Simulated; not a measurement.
CH5AlClNO, singlet: a relaxation.

The input file, in.yaml:

```yaml
crystal:
  periodic: [false, false, false]
  atoms:
    - {symbol: Al, position_ang: [-0.557718, 0.015656, 0.844432]}
    - {symbol: N, position_ang: [1.068921, -0.878326, 0.216252]}
    - {symbol: O, position_ang: [-1.681324, -0.127176, -0.425365]}
    - {symbol: C, position_ang: [-0.667243, 0.875861, -0.875870]}
    - {symbol: H, position_ang: [0.896221, -0.168595, -0.411510]}
    - {symbol: Cl, position_ang: [-0.698456, 0.339206, 2.903226]}
    - {symbol: H, position_ang: [1.045734, -1.820478, -0.168355]}
    - {symbol: H, position_ang: [1.949689, -0.739527, 0.706772]}
    - {symbol: H, position_ang: [-1.027806, 1.894906, -0.893298]}
    - {symbol: H, position_ang: [-0.328117, 0.608472, -1.896283]}
basis:
  gaussian: {orbitals: def2-TZVP}
hamiltonian: {xc: pbe0, dispersion: d4}
relax: {f_tol: 0.005, max_steps: 200}
```

Run by:

```bash
dft run in.yaml --threads 4 --pin off --events-out ev --progress --plain --max-ram 9574MiB
```

What the program printed:

```
Functional definition: PBE0
  name "PBE0"
  cite "Adamo & Barone, J. Chem. Phys. 110, 6158 (1999) doi:10.1063/1.478522"
  cite "Perdew, Burke & Ernzerhof, Phys. Rev. Lett. 77, 3865 (1996) doi:10.1103/PhysRevLett.77.3865"
  parent pbe
  parameter a = 0.25
  parameter kappa = 0.804
  parameter beta = 0.06672455060314922
  exchange = (1 - a)*pbe_x(kappa = kappa, mu = beta*pi^2/3) + a*exact_x
  correlation = pbe_c(beta = beta)
1253 factors; their error is unknown
mean field evaluation 1: about -23755.5341 eV, gradient 7.6e1 eV
mean field evaluation 2: about -23726.2741 eV, gradient 1.4e2 eV
mean field evaluation 4: about -23766.7369 eV, gradient 8.7e0 eV
mean field evaluation 8: about -23766.8701 eV, gradient 2.7e-1 eV
mean field evaluation 16: about -23766.9164 eV, gradient 2.6e-4 eV
mean field -23766.91639071 eV, -873.4180675639 hartree, gradient 1.7e-5 eV, S^2 0.000000; 0 other end points of the search recorded, 0 dependent functions left out
the calculation of the forces begins
reference -23766.91642369 eV, -873.4180687761 hartree; 28, 28 occupied and 169, 169 virtual orbitals, 1253 factors
relax step   1: F+E_penalty+E_count = -23767.09895209 eV  Δ(F+E_penalty+E_count) = +0.000e0 eV  max|allowed force component| = 3.368e0 eV/Å  Δτ_max = 0.0000 Å  (30 SCF iters, accepted)
relax step   2: F+E_penalty+E_count = -23767.50271607 eV  Δ(F+E_penalty+E_count) = -4.038e-1 eV  max|allowed force component| = 6.527e-1 eV/Å  Δτ_max = 0.1949 Å  (30 SCF iters, accepted)
relax step   3: F+E_penalty+E_count = -23767.66768560 eV  Δ(F+E_penalty+E_count) = -1.650e-1 eV  max|allowed force component| = 6.837e-1 eV/Å  Δτ_max = 0.2000 Å  (31 SCF iters, accepted)
relax step   4: F+E_penalty+E_count = -23767.78047363 eV  Δ(F+E_penalty+E_count) = -1.128e-1 eV  max|allowed force component| = 9.523e-1 eV/Å  Δτ_max = 0.1948 Å  (30 SCF iters, accepted)
relax step   5: F+E_penalty+E_count = -23767.84295868 eV  Δ(F+E_penalty+E_count) = -6.249e-2 eV  max|allowed force component| = 1.147e0 eV/Å  Δτ_max = 0.1919 Å  (30 SCF iters, accepted)
relax step   6: F+E_penalty+E_count = -23767.87330522 eV  Δ(F+E_penalty+E_count) = -3.035e-2 eV  max|allowed force component| = 5.058e-1 eV/Å  Δτ_max = 0.0828 Å  (33 SCF iters, accepted)
relax step   7: F+E_penalty+E_count = -23767.88544513 eV  Δ(F+E_penalty+E_count) = -1.214e-2 eV  max|allowed force component| = 4.427e-1 eV/Å  Δτ_max = 0.1295 Å  (32 SCF iters, accepted)
relax step   8: F+E_penalty+E_count = -23767.89516492 eV  Δ(F+E_penalty+E_count) = -9.720e-3 eV  max|allowed force component| = 1.111e-1 eV/Å  Δτ_max = 0.0538 Å  (31 SCF iters, accepted)
relax step   9: F+E_penalty+E_count = -23767.89370997 eV  Δ(F+E_penalty+E_count) = +1.455e-3 eV  max|allowed force component| = 2.138e-1 eV/Å  Δτ_max = 0.0129 Å  (32 SCF iters, rejected (line search))
relax step  10: F+E_penalty+E_count = -23767.89618347 eV  Δ(F+E_penalty+E_count) = -1.019e-3 eV  max|allowed force component| = 3.295e-2 eV/Å  Δτ_max = 0.0064 Å  (33 SCF iters, accepted)
relax step  11: F+E_penalty+E_count = -23767.89711349 eV  Δ(F+E_penalty+E_count) = -9.300e-4 eV  max|allowed force component| = 5.927e-2 eV/Å  Δτ_max = 0.0533 Å  (30 SCF iters, accepted)
relax step  12: F+E_penalty+E_count = -23767.89767513 eV  Δ(F+E_penalty+E_count) = -5.616e-4 eV  max|allowed force component| = 5.826e-2 eV/Å  Δτ_max = 0.0428 Å  (30 SCF iters, accepted)
relax step  13: F+E_penalty+E_count = -23767.89814615 eV  Δ(F+E_penalty+E_count) = -4.710e-4 eV  max|allowed force component| = 5.820e-2 eV/Å  Δτ_max = 0.0231 Å  (32 SCF iters, accepted)
relax step  14: F+E_penalty+E_count = -23767.89885585 eV  Δ(F+E_penalty+E_count) = -7.097e-4 eV  max|allowed force component| = 1.339e-1 eV/Å  Δτ_max = 0.0775 Å  (30 SCF iters, accepted)
relax step  15: F+E_penalty+E_count = -23767.89947947 eV  Δ(F+E_penalty+E_count) = -6.236e-4 eV  max|allowed force component| = 8.446e-2 eV/Å  Δτ_max = 0.0205 Å  (31 SCF iters, accepted)
relax step  16: F+E_penalty+E_count = -23767.90021575 eV  Δ(F+E_penalty+E_count) = -7.363e-4 eV  max|allowed force component| = 3.755e-2 eV/Å  Δτ_max = 0.0491 Å  (30 SCF iters, accepted)
relax step  17: F+E_penalty+E_count = -23767.90016012 eV  Δ(F+E_penalty+E_count) = +5.563e-5 eV  max|allowed force component| = 1.708e-1 eV/Å  Δτ_max = 0.0904 Å  (30 SCF iters, rejected (line search))
relax step  18: F+E_penalty+E_count = -23767.89929502 eV  Δ(F+E_penalty+E_count) = +9.207e-4 eV  max|allowed force component| = 1.218e-1 eV/Å  Δτ_max = 0.0341 Å  (32 SCF iters, rejected (line search))
relax step  19: F+E_penalty+E_count = -23767.90055640 eV  Δ(F+E_penalty+E_count) = -3.407e-4 eV  max|allowed force component| = 6.108e-3 eV/Å  Δτ_max = 0.0165 Å  (32 SCF iters, accepted)
relax step  20: F+E_penalty+E_count = -23767.90115109 eV  Δ(F+E_penalty+E_count) = -5.947e-4 eV  max|allowed force component| = 4.746e-2 eV/Å  Δτ_max = 0.0627 Å  (31 SCF iters, accepted)
relax step  21: F+E_penalty+E_count = -23767.90124412 eV  Δ(F+E_penalty+E_count) = -9.303e-5 eV  max|allowed force component| = 1.051e-1 eV/Å  Δτ_max = 0.0460 Å  (31 SCF iters, accepted)
relax step  22: F+E_penalty+E_count = -23767.90164516 eV  Δ(F+E_penalty+E_count) = -4.010e-4 eV  max|allowed force component| = 4.054e-2 eV/Å  Δτ_max = 0.0048 Å  (33 SCF iters, accepted)
relax step  23: F+E_penalty+E_count = -23767.90183522 eV  Δ(F+E_penalty+E_count) = -1.901e-4 eV  max|allowed force component| = 3.511e-2 eV/Å  Δτ_max = 0.0273 Å  (32 SCF iters, accepted)
relax step  24: F+E_penalty+E_count = -23767.90212009 eV  Δ(F+E_penalty+E_count) = -2.849e-4 eV  max|allowed force component| = 2.531e-2 eV/Å  Δτ_max = 0.0334 Å  (31 SCF iters, accepted)
relax step  25: F+E_penalty+E_count = -23767.90054656 eV  Δ(F+E_penalty+E_count) = +1.574e-3 eV  max|allowed force component| = 2.250e-1 eV/Å  Δτ_max = 0.0985 Å  (31 SCF iters, rejected (line search))
relax step  26: F+E_penalty+E_count = -23767.90213105 eV  Δ(F+E_penalty+E_count) = -1.097e-5 eV  max|allowed force component| = 2.700e-2 eV/Å  Δτ_max = 0.0012 Å  (34 SCF iters, accepted)
relax step  27: F+E_penalty+E_count = -23767.90233187 eV  Δ(F+E_penalty+E_count) = -2.008e-4 eV  max|allowed force component| = 1.590e-2 eV/Å  Δτ_max = 0.0306 Å  (32 SCF iters, accepted)
relax step  28: F+E_penalty+E_count = -23767.90231015 eV  Δ(F+E_penalty+E_count) = +2.171e-5 eV  max|allowed force component| = 7.639e-2 eV/Å  Δτ_max = 0.0518 Å  (31 SCF iters, rejected (line search))
relax step  29: F+E_penalty+E_count = -23767.90246440 eV  Δ(F+E_penalty+E_count) = -1.325e-4 eV  max|allowed force component| = 7.018e-3 eV/Å  Δτ_max = 0.0252 Å  (32 SCF iters, accepted)
relax step  30: F+E_penalty+E_count = -23767.90230570 eV  Δ(F+E_penalty+E_count) = +1.587e-4 eV  max|allowed force component| = 9.669e-2 eV/Å  Δτ_max = 0.0644 Å  (31 SCF iters, rejected (line search))
relax step  31: F+E_penalty+E_count = -23767.90258075 eV  Δ(F+E_penalty+E_count) = -1.164e-4 eV  max|allowed force component| = 8.498e-3 eV/Å  Δτ_max = 0.0303 Å  (31 SCF iters, accepted)
relax step  32: F+E_penalty+E_count = -23767.90261539 eV  Δ(F+E_penalty+E_count) = -3.463e-5 eV  max|allowed force component| = 3.505e-2 eV/Å  Δτ_max = 0.0367 Å  (32 SCF iters, accepted)
relax step  33: F+E_penalty+E_count = -23767.90265759 eV  Δ(F+E_penalty+E_count) = -4.220e-5 eV  max|allowed force component| = 1.499e-2 eV/Å  Δτ_max = 0.0032 Å  (33 SCF iters, accepted)
relax step  34: F+E_penalty+E_count = -23767.90267598 eV  Δ(F+E_penalty+E_count) = -1.839e-5 eV  max|allowed force component| = 4.984e-3 eV/Å  Δτ_max = 0.0042 Å  (33 SCF iters, accepted)
relax step  35: F+E_penalty+E_count = -23767.90269277 eV  Δ(F+E_penalty+E_count) = -1.679e-5 eV  max|allowed force component| = 3.980e-3 eV/Å  Δτ_max = 0.0117 Å  (32 SCF iters, accepted)
relax step  36: F+E_penalty+E_count = -23767.90270044 eV  Δ(F+E_penalty+E_count) = -7.670e-6 eV  max|allowed force component| = 1.144e-2 eV/Å  Δτ_max = 0.0222 Å  (32 SCF iters, accepted)
relax step  37: F+E_penalty+E_count = -23767.90270502 eV  Δ(F+E_penalty+E_count) = -4.581e-6 eV  max|allowed force component| = 3.501e-3 eV/Å  Δτ_max = 0.0023 Å  (34 SCF iters, accepted)
Total energy: -23767.90273821 eV, -873.4543151660 hartree
Atom 0 at    -0.449492     0.194382     0.637809 Å, force    -0.000798     0.000677     0.001075 eV/Å
Atom 1 at     1.148055    -0.961934     0.298699 Å, force     0.003501    -0.002843    -0.000679 eV/Å
Atom 2 at    -1.451447    -0.156112    -0.721107 Å, force    -0.000738    -0.001687     0.000030 eV/Å
Atom 3 at    -0.882821     1.205969    -0.887633 Å, force    -0.000016     0.000372    -0.000393 eV/Å
Atom 4 at     1.107261    -1.171679    -0.695898 Å, force    -0.000284     0.001015     0.002643 eV/Å
Atom 5 at    -0.686307    -0.011656     2.725087 Å, force     0.000155     0.000132    -0.000611 eV/Å
Atom 6 at     1.101289    -1.838256     0.811538 Å, force     0.000124     0.002622    -0.001433 eV/Å
Atom 7 at     2.044842    -0.533422     0.504477 Å, force    -0.002762    -0.001146    -0.000694 eV/Å
Atom 8 at    -1.656143     1.976650    -0.880417 Å, force     0.000267     0.000365     0.000132 eV/Å
Atom 9 at    -0.275336     1.296056    -1.792555 Å, force     0.000550     0.000492    -0.000070 eV/Å
Dipole moment:     1.247480    -0.539282    -0.031807 e Å

[the SCF lines of later steps are left out]
```

Hardware: 4 CPU threads of an Intel Xeon, shared host. Wall time about 5.3 min.
